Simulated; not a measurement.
All-electron atom: neutral roentgenium in [Rn] 5f14 6d10 7s1 (a chosen configuration; the ground configuration is not known).

All-electron calculation, non-relativistic Kohn-Sham, r2SCAN, spin-polarised, spherical densities, point nucleus; open shells are filled with parallel spins first (spin-orbit coupling, left out, can overturn this in heavy ions); meta-GGA in the generalised Kohn-Sham scheme; relativity is left out, which matters for an element this heavy. Program: a radial shooting solver on a logarithmic mesh with Libxc functionals.

Energy parts (eV):
total: -1090690.03
kinetic: 1090510.12
electron-nucleus: -2585987.11
Hartree: 420917.68
exchange-correlation: -16130.71

Orbitals (lengths in bohr, moments of r in powers of bohr):
| orbital | occ. | eigenvalue (eV) | <r^4> |
|---|---|---|---|
| 1s up | 1 | -148469.7 | 1.538e-07 |
| 1s down | 1 | -148469.7 | 1.538e-07 |
| 2s up | 1 | -26792.12 | 0.00002336 |
| 2s down | 1 | -26792.13 | 0.00002336 |
| 2p up | 3 | -26073.15 | 0.00001433 |
| 2p down | 3 | -26073.15 | 0.00001433 |
| 3s up | 1 | -7205.046 | 0.0007087 |
| 3s down | 1 | -7205.045 | 0.0007087 |
| 3p up | 3 | -6839.449 | 0.0006037 |
| 3p down | 3 | -6839.448 | 0.0006037 |
| 3d up | 5 | -6156.579 | 0.0003711 |
| 3d down | 5 | -6156.580 | 0.0003711 |
| 4s up | 1 | -2023.175 | 0.01192 |
| 4s down | 1 | -2023.172 | 0.01192 |
| 4p up | 3 | -1842.815 | 0.01181 |
| 4p down | 3 | -1842.812 | 0.01181 |
| 4d up | 5 | -1504.225 | 0.01120 |
| 4d down | 5 | -1504.224 | 0.01120 |
| 4f up | 7 | -1028.635 | 0.009064 |
| 4f down | 7 | -1028.635 | 0.009064 |
| 5s up | 1 | -489.1223 | 0.1711 |
| 5s down | 1 | -489.1141 | 0.1710 |
| 5p up | 3 | -410.0486 | 0.1926 |
| 5p down | 3 | -410.0397 | 0.1926 |
| 5d up | 5 | -266.5802 | 0.2548 |
| 5d down | 5 | -266.5694 | 0.2548 |
| 5f up | 7 | -84.1128 | 0.5298 |
| 5f down | 7 | -84.0996 | 0.5298 |
| 6s up | 1 | -73.3200 | 3.630 |
| 6s down | 1 | -73.3337 | 3.620 |
| 6p up | 3 | -47.7920 | 5.404 |
| 6p down | 3 | -47.8011 | 5.349 |
| 6d up | 5 | -8.9582 | 26.31 |
| 6d down | 5 | -8.7765 | 23.27 |
| 7s up | 1 | -4.1783 | 380.0 |
| 7s down | 0 | -2.8926 | 435.7 |
| 7p up | 0 | -0.7589 | 1002 |

The highest occupied level is 7s up at -4.178 eV. Summed over all electrons, <r^2> = 84.54 bohr^2, which gives a Langevin (diamagnetic) susceptibility term of -67 x 10^-6 cm^3/mol. The spin density at the nucleus is 16.10 e/bohr^3 (1s 0.05, 2s 0.03, 3s 0.03, 4s 0.00, 5s -0.02, 6s 0.16, 7s 15.85). The electron density at the nucleus is 9.932e+05 e/bohr^3. Spin moment in Bohr magnetons: 1.

Cost: the calculation behind this took 0.36 s (wall time) on one thread (processor not recorded).
